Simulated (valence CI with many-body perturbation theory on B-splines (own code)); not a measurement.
**Md¹⁹⁺: electric-dipole lines**

Level of theory: configuration interaction combined with many-body perturbation theory (CI+MBPT): four valence electrons over a frozen Dirac-Fock core [Xe] 4f14 5d10, a basis of 7 s, 7 p, 7 d, 7 f, 4 g, 2 h functions for each j, with the one-electron correlation potential Σ1, the two-electron term Σ2, the three-electron term Σ3, Breit, model QED; selected CI, second order for the rest, scaled by the run's own slope (own B-spline code, finite nucleus).

No measured levels were compared; by estimate terms of the open shell hold to a few per cent of their energy, and close levels can change places; configurations with another count of f electrons can be misplaced by thousands of cm⁻¹.

Lines 1 to 50 of 570 in falling wavelength, among levels below 54.715 eV, chosen from the strongest by gf and those to the six lowest levels. Wavelengths and rates use the calculated energies, so an error of 2000 cm⁻¹ moves a line at 887.4 Å by 1.8 % and its rate by three times that or more. Electric multipoles are in the length gauge, E1 and E2 with the static RPA response of the core. Weak lines are less certain than strong ones. Lines between different terms over intervals too small for the method are left out, as are lines whose strength nearly cancels. Where a level lies close to another of its J and parity, the split of strength between their lines is uncertain. The highest levels of a list are the least certain.

Levels are named by their leading jj configuration (3d3/2^4 stands for four electrons in 3d with j = 3/2), which in mixed levels can hold well under half, so a name can repeat and another be missing. Letters in brackets count levels of one name in rising energy.

| λ vac (Å) | Upper | Lower | A (s⁻¹) | log gf | Branch % |
| --- | --- | --- | --- | --- | --- |
| 887.4 | (5f7/2 6s^2 6p3/2) J=5 | (5f5/2 5f7/2 6s 6p1/2) J=6 [b] | 1.64e+06 | -2.67 | 24.6 |
| 833.3 | (5f5/2^3 5f7/2) J=6 [b] | (5f5/2 5f7/2 6s 6p1/2) J=7 | 1.61e+06 | -2.66 | 1.7 |
| 793.8 | (5f5/2^3 6s) J=4 | (5f5/2 5f7/2 6s^2) J=4 | 2.15e+05 | -3.74 | 13.1 |
| 742.3 | (5f5/2^3 6s) J=5 | (5f5/2 5f7/2 6s^2) J=4 | 8.83e+05 | -3.10 | 37.3 |
| 709.9 | (5f5/2^3 6s) J=5 | (5f5/2 5f7/2 6s^2) J=5 | 5.87e+05 | -3.31 | 24.8 |
| 703.2 | (5f5/2^2 5f7/2^2) J=4 [b] | (5f5/2 5f7/2^2 6s) J=4 [f] | 5.01e+06 | -2.48 | 7.2 |
| 679.1 | (5f5/2^2 5f7/2^2) J=6 [b] | (5f7/2^3 6s) J=5 [b] | 3.55e+06 | -2.50 | 6.8 |
| 671.3 | (5f5/2^2 5f7/2^2) J=8 [a] | (5f5/2 5f7/2^2 6s) J=8 [b] | 1.86e+06 | -2.67 | 12.8 |
| 667.3 | (5f5/2^3 6s) J=2 [a] | (5f5/2 5f7/2 6s^2) J=3 | 1.08e+06 | -3.44 | 7.8 |
| 664.1 | (5f5/2^2 5f7/2^2) J=4 [b] | (5f5/2 5f7/2^2 6s) J=5 [e] | 3.21e+06 | -2.72 | 4.6 |
| 649.3 | (5f5/2^3 5f7/2) J=8 | (5f5/2 5f7/2^2 6s) J=7 [a] | 1.72e+06 | -2.73 | 11.1 |
| 646.8 | (5f5/2^2 5f7/2^2) J=4 [b] | (5f5/2 5f7/2 6s 6p1/2) J=4 [a] | 3.32e+06 | -2.73 | 4.8 |
| 642.4 | (5f5/2 5f7/2^2 6s) J=3 [a] | (5f7/2^2 6s^2) J=2 | 5.07e+06 | -2.66 | 18.7 |
| 637.1 | (5f5/2^2 5f7/2^2) J=6 [b] | (5f7/2^3 6s) J=6 | 2.80e+06 | -2.65 | 5.4 |
| 633.6 | (5f5/2^2 5f7/2 6s) J=7 [c] | (5f7/2^2 6s^2) J=6 | 8.85e+06 | -2.10 | 92.1 |
| 633.1 | (5f5/2^3 5f7/2) J=4 [c] | (5f7/2^3 6s) J=5 [a] | 3.86e+06 | -2.68 | 2.9 |
| 632.8 | (5f5/2^2 5f7/2 6s) J=6 [a] | (5f5/2 5f7/2 6s^2) J=5 | 5.35e+05 | -3.38 | 67.2 |
| 631.6 | (5f5/2^3 6s) J=4 | (5f5/2^2 6s^2) J=4 | 1.40e+06 | -3.12 | 84.9 |
| 631.2 | (5f5/2^2 5f7/2 6s) J=5 [a] | (5f5/2 5f7/2 6s^2) J=4 | 3.99e+06 | -2.58 | 87.6 |
| 630.5 | (5f5/2^2 5f7/2^2) J=8 [b] | (5f7/2^3 6s) J=7 | 3.52e+06 | -2.45 | 12.5 |
| 626.9 | (5f5/2^2 5f7/2 6s) J=5 [d] | (5f7/2^2 6s^2) J=6 | 3.65e+06 | -2.63 | 19.2 |
| 625.2 | (5f5/2^3 5f7/2) J=7 | (5f5/2^2 5f7/2 6s) J=8 [b] | 2.15e+06 | -2.72 | 27.3 |
| 620.8 | (5f5/2^2 5f7/2^2) J=9 | (5f5/2 5f7/2^2 6s) J=8 [b] | 1.81e+06 | -2.70 | 13.6 |
| 619.8 | (5f5/2^4) J=2 | (5f5/2^2 5f7/2 6s) J=2 [b] | 6.64e+06 | -2.72 | 7.1 |
| 618.9 | (5f5/2^3 6s) J=3 | (5f5/2 5f7/2 6s^2) J=3 | 3.84e+05 | -3.81 | 7.1 |
| 618.9 | (5f5/2^2 5f7/2^2) J=4 [c] | (5f5/2 5f7/2^2 6s) J=5 [e] | 7.16e+06 | -2.43 | 3.4 |
| 611.7 | (5f5/2^3 5f7/2) J=8 | (5f5/2^2 5f7/2 6s) J=8 [b] | 5.06e+06 | -2.32 | 32.7 |
| 608.9 | (5f5/2^2 5f7/2^2) J=6 [a] | (5f5/2 5f7/2^2 6s) J=5 [b] | 3.12e+06 | -2.65 | 18.4 |
| 607.2 | (5f5/2^2 5f7/2 6s) J=4 [a] | (5f5/2 5f7/2 6s^2) J=3 | 3.14e+06 | -2.81 | 56.7 |
| 606.6 | (5f5/2^2 5f7/2 6s) J=2 [a] | (5f5/2 5f7/2 6s^2) J=3 | 8.82e+05 | -3.61 | 11.3 |
| 606.5 | (5f5/2^3 5f7/2) J=3 [a] | (5f5/2^2 5f7/2 6s) J=3 [d] | 1.31e+07 | -2.30 | 30.2 |
| 605.9 | (5f5/2^2 5f7/2 6s) J=4 [a] | (5f5/2 5f7/2 6s^2) J=4 | 8.67e+05 | -3.37 | 15.6 |
| 604.3 | (5f5/2^2 5f7/2^2) J=4 [d] | (5f5/2 5f7/2^2 6s) J=3 [e] | 4.58e+06 | -2.65 | 0.2 |
| 601.7 | (5f5/2^2 5f7/2^2) J=4 [b] | (5f7/2^3 6s) J=5 [a] | 4.47e+06 | -2.66 | 6.5 |
| 599.4 | (5f5/2^2 5f7/2 6s) J=3 [c] | (5f5/2 5f7/2 6s^2) J=2 | 5.83e+06 | -2.66 | 46.9 |
| 598.5 | (5f5/2^3 6s) J=5 | (5f5/2^2 6s^2) J=4 | 8.86e+05 | -3.28 | 37.4 |
| 595.9 | (5f5/2^2 5f7/2 6s) J=1 [a] | (5f5/2^2 6s^2) J=0 | 1.76e+06 | -3.55 | 8.1 |
| 595.4 | (5f5/2^2 5f7/2^2) J=4 [e] | (5f5/2 5f7/2^2 6s) J=3 [e] | 6.62e+06 | -2.50 | 6.4 |
| 593.1 | (5f5/2^3 6s) J=1 | (5f5/2^2 6s^2) J=2 | 1.77e+07 | -2.55 | 97.5 |
| 591.8 | (5f5/2 5f7/2^2 6s) J=6 [b] | (5f7/2^2 6s^2) J=6 | 4.26e+06 | -2.54 | 55.1 |
| 591.4 | (5f5/2^2 5f7/2^2) J=6 [a] | (5f5/2 5f7/2^2 6s) J=6 [b] | 2.77e+06 | -2.72 | 16.3 |
| 588.5 | (5f5/2^2 5f7/2 6s) J=5 [b] | (5f5/2 5f7/2 6s^2) J=4 | 2.22e+06 | -2.90 | 38.3 |
| 588.5 | (5f5/2^2 5f7/2^2) J=9 | (5f5/2 5f7/2^2 6s) J=8 [a] | 4.31e+06 | -2.37 | 32.4 |
| 588.5 | (5f5/2^2 5f7/2^2) J=5 [d] | (5f7/2^3 6s) J=6 | 5.05e+06 | -2.54 | 2.9 |
| 588.4 | (5f5/2^2 5f7/2^2) J=8 [b] | (5f5/2 5f7/2^2 6s) J=8 [a] | 6.27e+06 | -2.26 | 22.2 |
| 583.1 | (5f5/2^3 5f7/2) J=4 [c] | (5f5/2 5f7/2^2 6s) J=5 [c] | 9.24e+06 | -2.37 | 7.0 |
| 582.2 | (5f5/2 5f7/2^3) J=8 | (5f7/2^3 6s) J=7 | 3.26e+06 | -2.55 | 36.3 |
| 581.3 | (5f5/2^2 5f7/2^2) J=8 [a] | (5f5/2 5f7/2^2 6s) J=7 [a] | 2.80e+06 | -2.62 | 19.3 |
| 580.6 | (5f5/2^3 6s) J=2 [a] | (5f5/2^2 6s^2) J=2 | 1.06e+07 | -2.57 | 76.9 |
| 577.2 | (5f5/2^2 5f7/2^2) J=9 | (5f5/2 5f7/2^2 6s) J=9 | 6.25e+06 | -2.23 | 46.9 |

(1) How does gf follow from A for the line at 664.1 Å?

Results:

(1) gf = 1.4992 × (2J+1)_upper × A / σ², with σ = 150574 cm⁻¹ and 2J+1 = 9: gf = 0.00191.

The calculation behind this took 6.8 min on one thread of Intel Xeon at 2.3 GHz. The host was shared, so the time is rough.
